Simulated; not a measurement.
Gas-phase electronic energies from the program, PBE0-D4/def2-TZVP geometries. CCSD(T)/CBS is the MP2 limit (def2-TZVPP, def2-QZVPP) plus CCSD(T) − MP2 in def2-TZVPP, frozen cores. def2 core potentials past Kr. For Sn outer-core shells are correlated without core-valence functions, which leaves a few kJ/mol of doubt a bond. Each species was taken in one conformer, which may not be the lowest.

Consider the ligand exchange at a B–N bond: `FBN[CH2][SnH3]` + `O[SiH2]O` → `O[SiH2]OBF` + `N[CH2][SnH3]`.

```csv
species,CCSD/CBS(def2) energy (Eh)
`FBN[CH2][SnH3]`,-435.60820
`O[SiH2]O`,-441.90915
`O[SiH2]OBF`,-566.59216
`N[CH2][SnH3]`,-310.92691
```

Problem. Work out ΔE.

Solution. ΔE = (-566.59216) + (-310.92691) − (-435.60820) − (-441.90915) = -0.00172 Eh = -1.1 kcal/mol. CCSD(T)/CBS gives -0.6 kcal/mol.

Largest T1 diagnostic among the species: 0.013.

From PBE to PBE0 (25 % exact exchange), in def2-TZVPP and without D4, ΔE moves by −0.9 kcal/mol. In def2-TZVPP, CCSD(T) changes the Hartree–Fock value by +3.7 kcal/mol (the triples alone add +0.5 kcal/mol) and MP2 changes it by +4.2 kcal/mol. Leaving LDA and LC-ωPBE aside and taking each functional with its dispersion term where it has one, the values, not all of them listed here, spread over 2.9 kcal/mol, from BHLYP-D4 to PBE-D4. LDA lies +1.4 kcal/mol from PBE without D4.

Wall times of runs on species here (7 to 12 atoms): LC-wPBE/def2-TZVPP single point (4 runs), 0.95 to 3.8 s each; PBE0-D4/def2-TZVPP single point (4 runs), 0.9 to 6.5 s each; PBE0-D4/def2-TZVP relaxation (4 runs), 6 to 98 s each; CCSD(T)/def2-TZVPP single point (4 runs), 11 s to 12 min each. They ran on 2 to 4 threads of various Arm Neoverse processors (where recorded). Some hosts were shared, and the program was a development build.
